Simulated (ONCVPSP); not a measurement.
tungsten (W): ONCV pseudisation with PBE, fully relativistic reference atom.

| Quantity | Value |
| --- | --- |
| Element | tungsten |
| Generator | ONCVPSP 4.0.1 |
| Type | optimised norm-conserving Vanderbilt (ONCV) |
| Functional | PBE |
| Relativity | fully relativistic |
| Frozen core | [Kr] 4d10 4f14 |
| Valence charge | 14 |
| Reference configuration | 5s2 5p6 5d4 6s2 |
| Partial waves | 5s+6s: rc 1.70 bohr, ncon 4, nbas 8, qcut 7.4 1/bohr, 2 projectors; 5p: rc 1.80 bohr, ncon 4, nbas 8, qcut 6.6 1/bohr, 2 projectors, debl 1.5 Ha; 5d: rc 2.85 bohr, ncon 3, nbas 8, qcut 5.7 1/bohr, 2 projectors, debl 1.8 Ha |
| Local potential | polynomial inside 1.70 bohr (lpopt 5, dvloc0 4 Ha) |
| Core correction | none |

Open shells are filled in proportion to 2j + 1.

Results:

```json
{
  "Cutoffs needed": "20 Ha and 23 Ha (the cutoffs (Ha) at which the residual kinetic energy of the hardest occupied pseudo-wave falls to 1 and 0.1 mHa per electron)",
  "Ghost test": "no bound ghost flagged; GHOST(+) flags only above 600 eV",
  "Configuration tests": "1 of 4 tests not solved or not reliable"
}
```

Generation and tests took about 5.1 s on one core of a shared server CPU.
